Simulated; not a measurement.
Spin polarisation of the 7p1 shell in Lr. Start: [Rn] 5f14 7s2 7p(up 0.5, down 0.5); electrons of 7p are moved from spin down to spin up, other shells keep equal spins. Calculated with a radial shooting solver on a logarithmic mesh with Libxc functionals: non-relativistic Kohn-Sham, r2SCAN, spin-polarised, spherical densities, point nucleus; meta-GGA in the generalised Kohn-Sham scheme.

moment (Bohr magnetons)  E - E(0) (eV)  e(7p up) (eV)  e(7p down) (eV)  7s down minus up (eV)  5f down minus up (eV)  6p down minus up (eV)
0                                0.000         -2.312           -2.312                  0.000                 0.000                  0.000
0.25                            -0.011         -2.391           -2.221                  0.128                  0.005                  0.003
0.5                             -0.043         -2.461           -2.115                  0.258                  0.009                  0.005
0.75                            -0.098         -2.522           -1.988                  0.393                  0.014                  0.008
1                               -0.177         -2.578           -1.867                  0.539                  0.019                  0.011

At moment 1 the spin-polarisation energy is -0.177 eV and the 7p exchange splitting 0.711 eV, that is 0.711 eV per Bohr magneton; E = -I m^2/4 would give I = 0.707 eV.

Time and hardware: 5 timed runs behind this needed 0.31 to 0.39 s of wall time each (median 0.34 s), on one thread (processor not recorded).
